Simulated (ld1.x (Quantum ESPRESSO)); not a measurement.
# Cutoff test, Lr, TM semilocal

* Element: Lr (Z = 103)
* Generator: ld1.x (Quantum ESPRESSO) 7.5
* Type: norm-conserving Troullier–Martins (semilocal form)
* Functional: PBE
* Relativity: scalar-relativistic
* Frozen core: [Xe] 4f14 5d10 5f14
* Valence charge: 11
* Reference configuration: 6s2 6p6 6d1 7s0 7p0 (charge +2)
* Partial waves: 6p (bound): rc 1.75 bohr; 6d (bound): rc 3.20 bohr; 6s (bound): rc 1.70 bohr
* Local potential: the s channel
* Core correction: none

The pseudo-atom Hamiltonian at the reference potential is diagonalised in spherical Bessel functions j_l(qr) that vanish at 20 bohr, with q² up to the cutoff. All-electron valence levels (Ry): 6p -3.2863, 7p -0.8158, 6d -1.0673, 6s -6.3218, 7s -1.2905.

Problem. How do the lowest levels (Ry) of each channel move with the cutoff, and are there ghosts?

Solution.

| cutoff (Ry) | p #1 | p #2 | p #3 | d #1 | s #1 | s #2 | Σ f·Δε (mRy) |
| --- | --- | --- | --- | --- | --- | --- | --- |
| 8 | -3.1335 | -0.7900 | -0.3549 | -1.0207 | -6.0480 | -1.3527 | 1511.1 |
| 18 | -3.2287 | -0.8138 | -0.3638 | -1.0672 | -6.2292 | -1.3771 | 530.7 |
| 30 | -3.2787 | -0.8193 | -0.3655 | -1.0673 | -6.3066 | -1.3945 | 75.9 |
| 50 | -3.2843 | -0.8205 | -0.3659 | -1.0673 | -6.3176 | -1.3979 | 20.5 |
| 70 | -3.2861 | -0.8206 | -0.3660 | -1.0673 | -6.3212 | -1.3989 | 2.1 |
| 110 | -3.2863 | -0.8207 | -0.3660 | -1.0673 | -6.3217 | -1.3991 | 0.1 |
| 400 | -3.2863 | -0.8207 | -0.3660 | -1.0673 | -6.3217 | -1.3991 | 0.0 |

Result: no extra level below or beside the all-electron valence levels (p, d, s tested); the semilocal form is local in each channel, so this says nothing of the separable form that plane-wave codes build from it; 10 mRy is reached at 60 Ry and 1 mRy at 90 Ry.

2 of 7 tests not solved or not reliable.

The calculation behind this took 1.9 s of wall time on one thread (processor not recorded).
